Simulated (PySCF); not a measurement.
Isomers of C3H10BN, mass 71.091 u with the commonest isotopes. Method: PBE0-D3(BJ)/def2-SVP geometry optimisation, gas phase in PySCF. One conformer each, none proved a minimum here; rigid rotors.

Question: Order these by out-of-plane moment Σ m c² = (Ia + Ib − Ic)/2, smallest first.
A. `[BH2:1][NH:2][CH2:3][CH2:4][CH3:5]` with B1–N2–C3–C4 -113°, N2–C3–C4–C5 -179°
B. `CNB(C)C`
C. `[BH3-:1][NH2+:2][CH:3]1[CH2:4][CH2:5]1` with B1–N2–C3–C4 -86°

Answer: B (4.73 u·Å²), C (12.71 u·Å²), A (13.52 u·Å²).

Question: Order these by rotational constant B, smallest first.
A. `[CH3:1][CH2:2][CH2:3][BH:4][NH2:5]` with C1–C2–C3–B4 180°, C2–C3–B4–N5 0°
B. `[BH3-:1][NH2+:2][CH:3]1[CH2:4][CH2:5]1` with B1–N2–C3–C4 -86°
C. `[CH2:1]=[CH:2][BH2-:3][NH2+:4][CH3:5]` with C1–C2–B3–N4 0°, C2–B3–N4–C5 179°
D. `[BH2:1][NH:2][CH:3]([CH3:4])[CH3:5]` with B1–N2–C3–C4 117°
E. `CNB(C)C`
F. `[BH2:1][NH:2][CH2:3][CH2:4][CH3:5]` with B1–N2–C3–C4 -113°, N2–C3–C4–C5 -179°

Answer: F (2156 MHz), A (2357 MHz), C (2503 MHz), B (3116 MHz), E (3463 MHz), D (3611 MHz).

Question: Order these by rotational constant A, largest first.
A. `[CH2:1]=[CH:2][BH2-:3][NH2+:4][CH3:5]` with C1–C2–B3–N4 0°, C2–B3–N4–C5 179°
B. `[BH3-:1][NH2+:2][CH:3]1[CH2:4][CH2:5]1` with B1–N2–C3–C4 -86°
C. `[CH3:1][CH2:2][CH2:3][BH:4][NH2:5]` with C1–C2–C3–B4 180°, C2–C3–B4–N5 0°
D. `CNB(C)C`
E. `[BH2:1][NH:2][CH2:3][CH2:4][CH3:5]` with B1–N2–C3–C4 -113°, N2–C3–C4–C5 -179°
F. `[BH2:1][NH:2][CH:3]([CH3:4])[CH3:5]` with B1–N2–C3–C4 117°

Answer: E (17526 MHz), C (13057 MHz), A (12472 MHz), B (11783 MHz), F (7519 MHz), D (7122 MHz).

```json
{"SMILES": "[BH3-][NH2+]C1CC1", "point group": "C1", "Ia (u·Å²)": "42.89", "Ib (u·Å²)": "162.20", "Ic (u·Å²)": "179.67", "κ": "-0.93", "μa (D)": "4.86", "μb (D)": "2.77", "μc (D)": "0.85"}
{"SMILES": "CNB(C)C", "point group": "–", "Ia (u·Å²)": "70.96", "Ib (u·Å²)": "145.93", "Ic (u·Å²)": "207.44", "κ": "-0.56", "μa (D)": "1.29", "μb (D)": "0.64", "μc (D)": "0.00"}
{"SMILES": "BNC(C)C", "point group": "Cs", "Ia (u·Å²)": "67.22", "Ib (u·Å²)": "139.97", "Ic (u·Å²)": "181.64", "κ": "-0.65", "μa (D)": "2.10", "μb (D)": "0.00", "μc (D)": "0.79"}
{"SMILES": "BNCCC", "point group": "C1", "Ia (u·Å²)": "28.84", "Ib (u·Å²)": "234.39", "Ic (u·Å²)": "236.18", "κ": "-1.00", "μa (D)": "1.89", "μb (D)": "0.84", "μc (D)": "0.96"}
{"SMILES": "CCCBN", "point group": "Cs", "Ia (u·Å²)": "38.70", "Ib (u·Å²)": "214.45", "Ic (u·Å²)": "243.81", "κ": "-0.95", "μa (D)": "0.54", "μb (D)": "1.63", "μc (D)": "0.01"}
{"SMILES": "C=C[BH2-][NH2+]C", "point group": "Cs", "Ia (u·Å²)": "40.52", "Ib (u·Å²)": "201.95", "Ic (u·Å²)": "232.49", "κ": "-0.94", "μa (D)": "3.53", "μb (D)": "3.46", "μc (D)": "0.02"}
```

Run times: 6 timed runs behind this (PBE0-D3(BJ)/def2-SVP geometry optimisation; inputs of 15 atoms) took 33 to 77 s of wall time each (median 47 s), on one thread of Arm Neoverse N1 or Arm Neoverse V2. The hosts were shared with other jobs.
